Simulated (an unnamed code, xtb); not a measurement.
## C4H6F3N: 3 structures ranked

3 gas-phase structures of C4H6F3N, from a drawn sample of its isomers (lower ones may exist). Each was relaxed with GFN2-xTB:

A. `N[C@@H]1C[C@@H]1C(F)(F)F`, a singlet
B. `NC1(C(F)(F)F)CC1`, a singlet
C. `N[C@@H]1C[C@H]1C(F)(F)F`, a singlet

Question: Which do you expect lowest at r2SCAN-D4/def2-SVP//GFN2-xTB, and how would the others follow?

Answer: Calculated order at r2SCAN-D4/def2-SVP//GFN2-xTB: B (0.0), A (19.3), C (20.1) kJ/mol. Less than 1 kcal/mol parts A and C, so the order within that pair means little.

Energies above the lowest of each column, in kJ/mol; the last columns are at r2SCAN-D4/def2-SVP geometries:

| structure | GFN2-xTB | HF/STO-3G | r2SCAN-D4/def2-SVP//GFN2-xTB | r2SCAN-D4/def2-SVP | CCSD(T)/def2-SVP + ΔMP2/def2-TZVPP |
| --- | --- | --- | --- | --- | --- |
| B | 0.0 | 0.0 | 0.0 | 0.0 | 0.0 |
| A | 2.3 | 11.8 | 19.3 | 18.6 | 19.4 |
| C | 1.6 | 9.5 | 20.1 | 19.4 | 16.3 |

Every level run on B puts it lowest or level with the lowest. CCSD(T)/def2-SVP + ΔMP2/def2-TZVPP orders those it was run on as B (0.0), C (16.3), A (19.4) kJ/mol. Less than 1 kcal/mol parts C and A, so the order within that pair means little. Flexible structures stand in one conformer each, not always the lowest. ΔMP2 is the change of the MP2 energy from the smaller to the larger basis.

Programs: unnamed code, xtb 6.7.1.

Wall times with 14 atoms in the input: unnamed code (15 runs), 0.61 s to 1.8 min each. They ran on 2 threads of AMD EPYC 7R43 (Zen 3). Each time covers all that its run computed. The hosts were shared with other jobs. The unnamed code was a development build.
